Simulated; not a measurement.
The mean radii <r> (bohr) of the occupied orbitals of an atom or ion are listed with their occupations. Method: scalar-relativistic Kohn-Sham, revPBE, spin-polarised, spherical densities, finite nucleus; Fermi nuclear charge, rms radius of each element as measured or else 0.836 A^(1/3) + 0.57 fm; computed with a radial shooting solver on a logarithmic mesh with Libxc functionals.

orbital  occ.       <r>
1s up       1  0.008966
1s down     1  0.008966
2s up       1   0.03774
2s down     1   0.03774
2p up       3   0.03921
2p down     3   0.03921
3s up       1   0.09922
3s down     1   0.09922
3p up       3    0.1105
3p down     3    0.1105
3d up       5    0.1026
3d down     5    0.1026
4s up       1    0.2115
4s down     1    0.2115
4p up       3    0.2416
4p down     3    0.2416
4d up       5    0.2499
4d down     5    0.2499
4f up       7    0.2361
4f down     7    0.2361
5s up       1    0.4142
5s down     1    0.4142
5p up       3    0.4853
5p down     3    0.4853
5d up       5    0.5439
5d down     5    0.5439
6s up       1    0.8216
6s down     1    0.8216
5f up       7    0.6251
5f down     7    0.6251
6p up       3     1.025
6p down     3     1.024
6d up       5     1.351
6d down     5     1.347
7s up       1     1.874
7s down     1     1.865
7p up       3     2.841
7p down     2     2.865

Name the element and its charge. Open shells, if any, are filled with parallel spins first.

Answer. Z = 117, tennessine, charge 0: Ts in [Rn] 5f14 6d10 7s2 7p5. The 1s radius gives Z: for a bare nucleus <r> = (2 gamma + 1)/(2Z) with gamma = sqrt(1 - (Z/c)^2), 0.008723 bohr for Z = 117, and screening makes it slightly larger (0.008966 here). The occupations add up to 117, and the charge is Z minus that.

The run behind this took 0.36 s of wall time on one thread of Intel Xeon Platinum 8375C. The host was shared with other jobs.
